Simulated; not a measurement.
Results of a calculation; reference values are marked as such.
Ho II, configuration [Xe] 4f11 6s1.

Level of theory: scalar-relativistic Kohn-Sham, LDA (Slater exchange, Perdew-Wang correlation), spin-polarised, spherical densities, finite nucleus; open shells are filled with parallel spins first (spin-orbit coupling, left out, can overturn this in heavy ions); Fermi nuclear charge, rms radius 5.2022 fm (a radial shooting solver on a logarithmic mesh with Libxc functionals).

Energy parts (Ry):
part                       energy
total                 -25213.8325
kinetic                27256.3793
electron-nucleus      -61770.4002
Hartree                 9824.3390
exchange-correlation    -524.1507

Orbitals (lengths in bohr, moments of r in powers of bohr; r(90%) holds 90 % of the orbital's charge):
1s up: occ. 1; eigenvalue (Ry) -4075.021; r(90%) 0.0376
1s down: occ. 1; eigenvalue (Ry) -4075.020; r(90%) 0.0376
2s up: occ. 1; eigenvalue (Ry) -682.1177; r(90%) 0.136
2s down: occ. 1; eigenvalue (Ry) -682.1131; r(90%) 0.136
2p up: occ. 3; eigenvalue (Ry) -604.7057; r(90%) 0.127
2p down: occ. 3; eigenvalue (Ry) -604.7023; r(90%) 0.127
3s up: occ. 1; eigenvalue (Ry) -152.7129; r(90%) 0.337
3s down: occ. 1; eigenvalue (Ry) -152.6203; r(90%) 0.337
3p up: occ. 3; eigenvalue (Ry) -129.0477; r(90%) 0.343
3p down: occ. 3; eigenvalue (Ry) -128.9557; r(90%) 0.343
3d up: occ. 5; eigenvalue (Ry) -98.91866; r(90%) 0.324
3d down: occ. 5; eigenvalue (Ry) -98.84683; r(90%) 0.323
4s up: occ. 1; eigenvalue (Ry) -30.58056; r(90%) 0.746
4s down: occ. 1; eigenvalue (Ry) -30.38995; r(90%) 0.746
4p up: occ. 3; eigenvalue (Ry) -22.78549; r(90%) 0.801
4p down: occ. 3; eigenvalue (Ry) -22.59773; r(90%) 0.802
4d up: occ. 5; eigenvalue (Ry) -12.24704; r(90%) 0.898
4d down: occ. 5; eigenvalue (Ry) -12.06358; r(90%) 0.899
5s up: occ. 1; eigenvalue (Ry) -4.24158; r(90%) 1.84
5s down: occ. 1; eigenvalue (Ry) -4.14761; r(90%) 1.85
5p up: occ. 3; eigenvalue (Ry) -2.42934; r(90%) 2.24
5p down: occ. 3; eigenvalue (Ry) -2.35548; r(90%) 2.25
4f up: occ. 7; eigenvalue (Ry) -0.79863; r(90%) 1.47
6s up: occ. 1; eigenvalue (Ry) -0.70222; r(90%) 5.21
4f down: occ. 4; eigenvalue (Ry) -0.63887; r(90%) 1.53
6s down: occ. 0; eigenvalue (Ry) -0.63742; r(90%) 5.36
5d up: occ. 0; eigenvalue (Ry) -0.53960; r(90%) 4.44
5d down: occ. 0; eigenvalue (Ry) -0.48158; r(90%) 4.51
6p up: occ. 0; eigenvalue (Ry) -0.42967; r(90%) 6.68
6p down: occ. 0; eigenvalue (Ry) -0.37828; r(90%) 7.09
7s up: occ. 0; eigenvalue (Ry) -0.20939; r(90%) 11.6
7s down: occ. 0; eigenvalue (Ry) -0.19715; r(90%) 12.1
5f up: occ. 0; eigenvalue (Ry) -0.07917; r(90%) 18.3
5f down: occ. 0; eigenvalue (Ry) -0.07432; r(90%) 20.1

The highest occupied level is 4f down at -8.692 eV. The density falls to 0.001 e/bohr^3 at r = 4.38 bohr. The spin density at the nucleus is 40.32 e/bohr^3 (1s 0.14, 2s -0.80, 3s -7.88, 4s 1.49, 5s 6.61, 6s 40.75). For comparison, the ionisation energy in NIST's Atomic Spectra Database is 11.78 eV (semi-empirical). In exact Kohn-Sham theory the highest level is minus the ionisation energy, but local and semilocal functionals leave it too shallow, through self-interaction and a potential that decays too fast; potentials with the right tail come closer. Summed over all electrons, <r^2> = 52.82 bohr^2, which gives a Langevin (diamagnetic) susceptibility term of -41.8 x 10^-6 cm^3/mol.

Run time: the calculation behind this took 0.35 s of wall time on one thread (processor not recorded).
